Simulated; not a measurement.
Rn V, configuration [Hg] 6p2. Calculated with a radial shooting solver on a logarithmic mesh with Libxc functionals: Dirac Kohn-Sham, PBE, spin-unpolarised, spherical densities, point nucleus; open shells fill j = l - 1/2 first.

Radial electron density D(r) = 4 pi r^2 rho(r):

```
   r/bohr * D(r) (the largest magnitude, 163, reaches the edge; | marks zero)
 0.001255 |       *
 0.001461 |        *
 0.001701 |          *
 0.001981 |            *
 0.002306 |               *
 0.002684 |                  *
 0.003125 |                     *
 0.003667 |                         *
 0.004269 |                             *
  0.00497 |                                 *
 0.005786 |                                    *
 0.006736 |                                       *
 0.007841 |                                         *
 0.009129 |                                          *
  0.01063 |                                           *
  0.01247 |                                         *
  0.01452 |                                        *
   0.0169 |                                      *
  0.01968 |                                     *
  0.02291 |                                      *
  0.02667 |                                         *
  0.03104 |                                             *
  0.03614 |                                                  *
  0.04241 |                                                      *
  0.04937 |                                                      *
  0.05748 |                                                   *
  0.06692 |                                              *
   0.0779 |                                           *
  0.09069 |                                            *
   0.1056 |                                                *
   0.1229 |                                                    *
   0.1442 |                                                  *
   0.1679 |                                           *
   0.1955 |                                  *
   0.2276 |                              *
   0.2649 |                                *
   0.3084 |                                   *
    0.359 |                                  *
    0.418 |                            *
   0.4905 |                   *
    0.571 |             *
   0.6648 |          *
   0.7739 |         *
   0.9009 |        *
    1.049 |      *
    1.221 |    *
    1.421 |  *
    1.668 | *
    1.942 |*
    2.261 |*
    2.632 *
    3.064 *
    3.567 *
    4.152 *
    4.834 *
    5.673 *
```

D(r) has 4 maxima, at r = 0.00997, 0.0463, 0.129, 0.326 bohr, and minima at 0.0198, 0.0824, 0.231 bohr, inside which lie 2.04, 11.02, 30.04 electrons.

Timing: the run behind this took 0.27 s of wall time on one thread of Arm Neoverse N1. The host was shared with other jobs, which can slow a run.
